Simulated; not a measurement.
Results of a calculation; reference values are marked as such.
Species: Po4+. Configuration: [Xe] 4f14 5d9 6s2 5f1 (not the ground configuration). Code: a radial shooting solver on a logarithmic mesh with Libxc functionals. Model: Dirac Kohn-Sham, BP86, spin-unpolarised, spherical densities, finite nucleus; open shells fill j = l - 1/2 first; Fermi nuclear charge, rms radius 5.5628 fm.

Unscreened Slater integrals over Kohn-Sham orbitals (hartree). Large and small components are both included. Empty in this configuration: 5f7/2.

F0(5f5/2,5f5/2): 0.39081
F2(5f5/2,5f5/2): 0.19452
F4(5f5/2,5f5/2): 0.12484
F0(5f5/2,6s1/2): 0.43150
G3(5f5/2,6s1/2): 0.15841
F0(5f5/2,5d5/2): 0.49157
F2(5f5/2,5d5/2): 0.19006
F4(5f5/2,5d5/2): 0.11058
G1(5f5/2,5d5/2): 0.19300
G3(5f5/2,5d5/2): 0.11632
G5(5f5/2,5d5/2): 0.081737
F0(5f5/2,5d3/2): 0.49400
F2(5f5/2,5d3/2): 0.18601
G1(5f5/2,5d3/2): 0.18404
G3(5f5/2,5d3/2): 0.11098
F0(5f5/2,5f7/2): 0.38841
F2(5f5/2,5f7/2): 0.19353
F4(5f5/2,5f7/2): 0.12425
G2(5f5/2,5f7/2): 0.19347
G4(5f5/2,5f7/2): 0.12422
G6(5f5/2,5f7/2): 0.090242
F0(6s1/2,6s1/2): 0.48639
F0(6s1/2,5d5/2): 0.56726
G2(6s1/2,5d5/2): 0.11884
F0(6s1/2,5d3/2): 0.57071
G2(6s1/2,5d3/2): 0.10897
F0(6s1/2,5f7/2): 0.42835
G3(6s1/2,5f7/2): 0.15716
F0(5d5/2,5d5/2): 0.78080
F2(5d5/2,5d5/2): 0.41285
F4(5d5/2,5d5/2): 0.27824
F0(5d5/2,5d3/2): 0.79225
F2(5d5/2,5d3/2): 0.41847
G2(5d5/2,5d3/2): 0.41768
G4(5d5/2,5d3/2): 0.28161
F0(5d5/2,5f7/2): 0.48624
F2(5d5/2,5f7/2): 0.18574
F4(5d5/2,5f7/2): 0.10742
G1(5d5/2,5f7/2): 0.18616
G3(5d5/2,5f7/2): 0.11223
G5(5d5/2,5f7/2): 0.078883
F0(5d3/2,5d3/2): 0.80435
F2(5d3/2,5d3/2): 0.42515
F0(5d3/2,5f7/2): 0.48855
F2(5d3/2,5f7/2): 0.18163
G3(5d3/2,5f7/2): 0.10680
G5(5d3/2,5f7/2): 0.075125
F0(5f7/2,5f7/2): 0.38608
F2(5f7/2,5f7/2): 0.19261
F4(5f7/2,5f7/2): 0.12371
F6(5f7/2,5f7/2): 0.089892

Time and hardware: the run behind this took 0.19 s of wall time on one thread (processor not recorded).
